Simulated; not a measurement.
# Nudged elastic band run: C2H4BS, charge -1

The input (input.yaml):

```yaml
crystal:
  periodic: [false, false, false]
  atoms:
    - { symbol: B, position_ang: [0.44533, 1.26345, 0.047952] }
    - { symbol: C, position_ang: [0.063236, -0.229647, -0.087621] }
    - { symbol: C, position_ang: [-0.756153, -1.278782, 0.118603] }
    - { symbol: S, position_ang: [1.644467, -0.085526, -0.919877] }
    - { symbol: H, position_ang: [-0.070607, 2.092706, -0.688873] }
    - { symbol: H, position_ang: [0.909035, 1.679225, 1.100966] }
    - { symbol: H, position_ang: [-1.700723, -1.146532, 0.666182] }
    - { symbol: H, position_ang: [-0.534594, -2.294893, -0.237322] }
total_charge: -1
basis:
  gaussian: { orbitals: "6-31G*" }
hamiltonian:
  xc: pbe
neb:
  order_check: false
  images: 9
  f_tol: 0.05
  max_iterations: 60
  final_atoms:
    - { symbol: B, position_ang: [0.4452612, 1.26314232, 0.04795462] }
    - { symbol: C, position_ang: [0.06323222, -0.22973853, -0.08822326] }
    - { symbol: C, position_ang: [-0.75588108, -1.27863084, 0.11868604] }
    - { symbol: S, position_ang: [1.64430764, -0.08618536, -0.91985217] }
    - { symbol: H, position_ang: [-0.07062743, 2.09261844, -0.68866242] }
    - { symbol: H, position_ang: [0.90867848, 1.67919679, 1.10105151] }
    - { symbol: H, position_ang: [-0.53456901, -2.29498018, -0.23718535] }
    - { symbol: H, position_ang: [-1.70041102, -1.14542165, 0.66624104] }
  initial_path:
    images:
      - { positions_ang: [[0.44533, 1.26345, 0.047952], [0.063236, -0.229647, -0.087621], [-0.756153, -1.278782, 0.118603], [1.644467, -0.085526, -0.919877], [-0.070607, 2.092706, -0.688873], [0.909035, 1.679225, 1.100966], [-1.700723, -1.146532, 0.666182], [-0.534594, -2.294893, -0.237322]] }
      - { positions_ang: [[0.42874531, 1.2556015, 0.08948837], [0.08081762, -0.21051635, -0.15338943], [-0.71518024, -1.2489999, 0.13341159], [1.48563681, -0.14750754, -1.13420192], [0.13314016, 2.09359404, -0.60580841], [0.71486176, 1.62845445, 1.14966248], [-1.68456226, -1.16339357, 0.54293913], [-0.44346816, -2.20723163, -0.02209181]] }
      - { positions_ang: [[0.41216062, 1.247753, 0.13102474], [0.09839925, -0.19138569, -0.21915786], [-0.67420748, -1.2192178, 0.14822017], [1.32680661, -0.20948908, -1.34852684], [0.33688731, 2.09448208, -0.52274382], [0.52068852, 1.5776839, 1.19835896], [-1.66840152, -1.18025515, 0.41969626], [-0.35234232, -2.11957027, 0.19313838]] }
      - { positions_ang: [[0.39557593, 1.23990451, 0.17256111], [0.11598087, -0.17225504, -0.28492629], [-0.63323473, -1.1894357, 0.16302876], [1.16797642, -0.27147062, -1.56285175], [0.54063447, 2.09537012, -0.43967923], [0.32651528, 1.52691335, 1.24705544], [-1.65224077, -1.19711672, 0.2964534], [-0.26121647, -2.0319089, 0.40836856]] }
      - { positions_ang: [[0.37899123, 1.23205601, 0.21409748], [0.1335625, -0.15312438, -0.35069472], [-0.59226197, -1.1596536, 0.17783735], [1.00914623, -0.33345217, -1.77717667], [0.74438163, 2.09625816, -0.35661465], [0.13234205, 1.4761428, 1.29575193], [-1.63608003, -1.21397829, 0.17321053], [-0.17009063, -1.94424754, 0.62359875]] }
      - { positions_ang: [[0.36240654, 1.22420751, 0.25563385], [0.15114412, -0.13399373, -0.41646314], [-0.55128921, -1.1298715, 0.19264593], [0.85031603, -0.39543371, -1.99150159], [0.94812878, 2.0971462, -0.27355006], [-0.06183119, 1.42537226, 1.34444841], [-1.61991929, -1.23083986, 0.04996766], [-0.07896479, -1.85658617, 0.83882894]] }
      - { positions_ang: [[0.37897747, 1.23199447, 0.21409801], [0.13356174, -0.15314269, -0.35081517], [-0.59220758, -1.15962336, 0.17785395], [1.00911435, -0.33358404, -1.77717171], [0.74437754, 2.09624065, -0.35657253], [0.13227074, 1.47613716, 1.29576903], [-1.40284923, -1.44366793, -0.00746294], [-0.40325404, -1.71435327, 0.80431136]] }
      - { positions_ang: [[0.39554841, 1.23978144, 0.17256216], [0.11597936, -0.17229165, -0.28516719], [-0.63312596, -1.18937523, 0.16306198], [1.16791268, -0.27173437, -1.56284182], [0.5406263, 2.09533509, -0.439595], [0.32637268, 1.52690207, 1.24708965], [-1.18577918, -1.65649599, -0.06489355], [-0.72754328, -1.57212036, 0.76979378]] }
      - { positions_ang: [[0.41211934, 1.2475684, 0.13102631], [0.09839698, -0.19144061, -0.21951921], [-0.67404433, -1.2191271, 0.14827], [1.326711, -0.2098847, -1.34851194], [0.33687506, 2.09442954, -0.52261748], [0.52047461, 1.57766698, 1.19841027], [-0.96870912, -1.86932405, -0.12232415], [-1.05183253, -1.42988746, 0.7352762]] }
      - { positions_ang: [[0.42869027, 1.25535536, 0.08949046], [0.0808146, -0.21058957, -0.15387124], [-0.71496271, -1.24887897, 0.13347802], [1.48550932, -0.14803503, -1.13418205], [0.13312382, 2.09352399, -0.60563995], [0.71457654, 1.62843189, 1.14973089], [-0.75163907, -2.08215211, -0.17975475], [-1.37612177, -1.28765455, 0.70075862]] }
      - { positions_ang: [[0.4452612, 1.26314232, 0.04795462], [0.06323222, -0.22973853, -0.08822326], [-0.75588108, -1.27863084, 0.11868604], [1.64430764, -0.08618536, -0.91985217], [-0.07062743, 2.09261844, -0.68866242], [0.90867848, 1.67919679, 1.10105151], [-0.53456901, -2.29498018, -0.23718535], [-1.70041102, -1.14542165, 0.66624104]] }
```

Command:

```bash
$ dft run input.yaml --threads 1 --pin off --max-ram 2048MiB --backend cpu --events-out ev --progress --plain --runs-dir out
```

Output, in part (warnings, iteration lines, the closing report on the highest movable image, with atoms numbered from 0):

```
NEB end point (image 0): max|allowed force component| = 1.002e-2 eV/Å (the criterion of neb.relax_end_points is 1.000e-2)
NEB end point (image 10): max|allowed force component| = 6.936e-3 eV/Å (the criterion of neb.relax_end_points is 1.000e-2)
NEB iter   1: max|band force component| = 3.834e1 eV/Å  barrier→ = 13.5503 eV  barrier← = 13.5503 eV  Δτ_max = 0.1989 Å  (591 SCF iters)
NEB iter   2: max|band force component| = 7.417e0 eV/Å  barrier→ = 4.1168 eV  barrier← = 4.1168 eV  Δτ_max = 0.1928 Å  (462 SCF iters)
NEB iter   3: max|band force component| = 4.369e0 eV/Å  barrier→ = 2.5094 eV  barrier← = 2.5094 eV  Δτ_max = 0.1989 Å  (405 SCF iters)
NEB iter   4: max|band force component| = 1.251e0 eV/Å  barrier→ = 2.6388 eV  barrier← = 2.6388 eV  Δτ_max = 0.1944 Å  (386 SCF iters)
NEB iter   5: max|band force component| = 1.318e0 eV/Å  barrier→ = 2.6213 eV  barrier← = 2.6213 eV  Δτ_max = 0.0967 Å  (351 SCF iters)
NEB iter   6: max|band force component| = 1.978e0 eV/Å  barrier→ = 2.3744 eV  barrier← = 2.3744 eV  Δτ_max = 0.0900 Å  (292 SCF iters)
NEB iter   7: max|band force component| = 1.964e0 eV/Å  barrier→ = 1.9954 eV  barrier← = 1.9954 eV  Δτ_max = 0.0956 Å  (287 SCF iters)
NEB iter   8: max|band force component| = 1.908e0 eV/Å  barrier→ = 1.9296 eV  barrier← = 1.9296 eV  Δτ_max = 0.1901 Å  (284 SCF iters)
NEB iter   9: max|band force component| = 8.766e-1 eV/Å  barrier→ = 2.0175 eV  barrier← = 2.0175 eV  Δτ_max = 0.1900 Å  (302 SCF iters)
NEB iter  10: max|band force component| = 4.938e-1 eV/Å  barrier→ = 1.9486 eV  barrier← = 1.9486 eV  CI = image 6  Δτ_max = 0.1233 Å  (290 SCF iters)
NEB iter  11: max|band force component| = 4.818e-1 eV/Å  barrier→ = 1.9929 eV  barrier← = 1.9929 eV  CI = image 6  Δτ_max = 0.1053 Å  (293 SCF iters)
NEB iter  12: max|band force component| = 2.192e-1 eV/Å  barrier→ = 1.9823 eV  barrier← = 1.9823 eV  CI = image 6  Δτ_max = 0.0474 Å  (288 SCF iters)
NEB iter  13: max|band force component| = 1.455e-1 eV/Å  barrier→ = 1.9712 eV  barrier← = 1.9712 eV  CI = image 6  Δτ_max = 0.0184 Å  (293 SCF iters)
NEB iter  14: max|band force component| = 7.389e-2 eV/Å  barrier→ = 1.9698 eV  barrier← = 1.9698 eV  CI = image 6  Δτ_max = 0.0189 Å  (296 SCF iters)
NEB iter  15: max|band force component| = 6.856e-2 eV/Å  barrier→ = 1.9692 eV  barrier← = 1.9692 eV  CI = image 6  Δτ_max = 0.0085 Å  (293 SCF iters)
NEB iter  16: max|band force component| = 4.213e-2 eV/Å  barrier→ = 1.9691 eV  barrier← = 1.9691 eV  CI = image 6  Δτ_max = 0.0000 Å  (766 SCF iters)
Total energy: -13640.09382467 eV, -501.2642024690 hartree
Atom 0 at     0.400976     1.351086     0.322321 Å, force     0.007833     0.018593    -0.002689 eV/Å
Atom 1 at     0.074813     0.066092    -0.332729 Å, force     0.000546    -0.007886    -0.006592 eV/Å
Atom 2 at    -0.513386    -1.141692     0.088352 Å, force    -0.000644    -0.012441     0.003599 eV/Å
Atom 3 at     0.605239    -0.791893    -1.863000 Å, force    -0.004427    -0.000365     0.003949 eV/Å
Atom 4 at     1.004421     2.246084    -0.246625 Å, force    -0.002007    -0.004650     0.006944 eV/Å
Atom 5 at     0.002842     1.553143     1.464182 Å, force    -0.004084    -0.001395    -0.002159 eV/Å
Atom 6 at    -1.309819    -1.642702    -0.481485 Å, force     0.003260     0.006473     0.003608 eV/Å
Atom 7 at    -0.265096    -1.640117     1.048995 Å, force    -0.000477     0.001671    -0.006661 eV/Å
Dipole moment:    -0.273565    -0.567314     0.081521 e Å
```

It converged. The profile has 2 maxima (images 4, 6) with wells between them (image 5): this band takes more than one step, which may be the mechanism or a detour left from its start path. A vibrational analysis at the climbing image gives one clearly imaginary mode, 500i cm⁻¹: a first-order saddle point. Limits of this set-up: an anion without diffuse functions, the dipole of an ion depends on the origin.

Final band (atoms are numbered from 1 in the order of the input):

```
image  path coordinate (Å)  energy (kJ/mol)  dihedral S4–C2–C3–H8 (°)
    0                 0.00              0.0                         0
    1                 0.88             43.6                        -9
    2                 1.76             82.9                        -4
    3                 2.64            105.6                        16
    4                 3.52            189.8                        56
    5                 4.40            129.7                       105
    6                 5.27            190.0                       124
    7                 6.10            112.0                       148
    8                 6.92             80.3                       168
    9                 7.74             40.6                       165
   10                 8.56              0.0                       180
```

Time of the run: 2.2 min on 1 thread of AMD EPYC 9R45 96-Core Processor (Zen 5), with other jobs on the host, peak memory 0.15 GiB.
